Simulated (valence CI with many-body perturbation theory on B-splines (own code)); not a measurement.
The numbers below are computed, except where a source is named.
Sensitivity of CI+MBPT for Md LXI

Level of theory: valence CI with perturbative core correlation (CI+MBPT): five valence electrons over a frozen Dirac-Fock core [Kr], a basis of 6 s, 6 p, 5 d, 5 f, 1 g functions for each j, with the one-electron correlation potential Σ1, the two-electron term Σ2, the three-electron term Σ3, Breit, model QED; selected CI, second order for the rest, scaled by the run's own slope (own B-spline code, finite nucleus).

The last digits are not significant, and no measured levels were compared; by estimate large intervals hold to a few tenths of a per cent, small ones and those within an open d or f shell to about a per cent. Only levels of the ground parity were solved; by the run's estimate the other parity begins above the list, which can be wrong where configurations are misplaced.

The reference run has the lowest level (4d3/2^4 4d5/2) J=5/2 and an ionisation energy of 3928.21 eV. Its largest variational space holds 9998 state functions.

Levels are named by their leading jj configuration (3d3/2^4 stands for four electrons in 3d with j = 3/2), which in mixed levels can hold well under half, so a name can repeat and another be missing. Letters in brackets count levels of one name in rising energy.

Changed runs:
A. QED terms on → off
B. shift of the energy in Σ1 (hartree) 0 → 23.472
C. size limit of the variational space 10000 → 1500; second order for the rest on → off
D. highest l in the core sums 6 → 2 (bad on purpose)

Excitation energies of the reference run in cm⁻¹, and shifts in cm⁻¹:

```
                      Level  Reference       A      B      C       D
(4d3/2^3 4d5/2^2) J=5/2 [a]     682132   -1690  +2978   +852   +4108
(4d3/2^3 4d5/2^2) J=7/2 [a]     736843   -1683  +2968   +806   +5701
(4d3/2^3 4d5/2^2) J=3/2 [a]     746091   -1685  +2971   -186   +1561
   (4d3/2^3 4d5/2^2) J=11/2     747901   -1685  +2967   -759  +10655
    (4d3/2^3 4d5/2^2) J=9/2     773226   -1689  +2977  +1171   +8092
(4d3/2^3 4d5/2^2) J=5/2 [b]     792626   -1692  +2985  +1401   +3514
(4d3/2^3 4d5/2^2) J=7/2 [b]     811382   -1687  +2976  +1082   +5734
    (4d3/2^3 4d5/2^2) J=1/2     816351   -1708  +3015  -1279   +1424
(4d3/2^3 4d5/2^2) J=3/2 [b]     904814   -1707  +3019   +111   -3717
(4d3/2^2 4d5/2^3) J=5/2 [a]    1411850   -3369  +5936   +134   +5989
(4d3/2^2 4d5/2^3) J=7/2 [a]    1457670   -3374  +5945   +728   +8568
   (4d3/2^2 4d5/2^3) J=11/2    1463690   -3375  +5943   -651  +13797
     Ionisation energy (eV)    3928.21  -0.039  +0.23  -0.29   -1.52
```

Run times: 5 timed runs behind this needed 40 to 62 s of wall time each (median 59 s), on one thread of Arm Neoverse V1. The hosts were shared, so the times are rough.
